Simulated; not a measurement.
Reactions of C$_{5}$HBClF$_{7}$O$_{2}$ (`F[B-]1(Cl)OC(C(F)(F)F)=CC(C(F)(F)F)=[O+]1`).

Program: an electronic-structure code. Geometries: PBE0-D4/def2-TZVP. ΔE: electronic, gas phase. CCSD(T)/CBS is the MP2 limit (def2-TZVPP, def2-QZVPP) plus CCSD(T) − MP2 in def2-TZVPP, frozen cores. This one scheme is used for every species, atoms too. Open shells (•) are unrestricted, without spin–orbit coupling. Spin–orbit coupling would lower the free atoms: a little for B, C, Cl, F, O. One conformer a species, not always the lowest.

(1) Order these by ΔE at CCSD(T)/CBS, lowest first. (Best estimate.)
A. `F[B-]1(Cl)OC(C(F)(F)F)=CC(C(F)(F)F)=[O+]1` + CH₄ → `C[B-]1(F)OC(C(F)(F)F)=CC(C(F)(F)F)=[O+]1` + HCl
B. `F[B-]1(Cl)OC(C(F)(F)F)=CC(C(F)(F)F)=[O+]1` → B• + 5 C• + Cl• + 7 F• + H• + 2 O•
C. `F[B-]1(Cl)OC(C(F)(F)F)=CC(C(F)(F)F)=[O+]1` + H₂O → `O[B-]1(F)OC(C(F)(F)F)=CC(C(F)(F)F)=[O+]1` + HCl
D. `F[B-]1(Cl)OC(C(F)(F)F)=CC(C(F)(F)F)=[O+]1` + HCl → `FC(F)(F)C1=CC(C(F)(F)F)=[O+][B-](Cl)(Cl)O1` + H–F
E. `F[B-]1(Cl)OC(C(F)(F)F)=CC(C(F)(F)F)=[O+]1` + H₂O → `O[B-]1(Cl)OC(C(F)(F)F)=CC(C(F)(F)F)=[O+]1` + H–F

Largest T1 diagnostic: 0.015, for `O[B-]1(F)OC(C(F)(F)F)=CC(C(F)(F)F)=[O+]1`.

## Answers

(1) C (-25.1 kJ/mol), E (+29.6 kJ/mol), D (+60.6 kJ/mol), A (+77.1 kJ/mol), B (+7877.1 kJ/mol).

Wall-clock times of runs on species here (2 to 20 atoms): CCSD(T)/def2-QZVPP single point (4 runs), 0.75 to 4.8 s each on 2 threads; CCSD(T)/def2-TZVPP single point (9 runs), 0.25 s to 1.9 min each on 2 to 11 threads, plus one NVIDIA H100 GPU for 5 of the runs. The processor was AMD EPYC 7R13 (where recorded). Some hosts were shared, and the program was a development build.
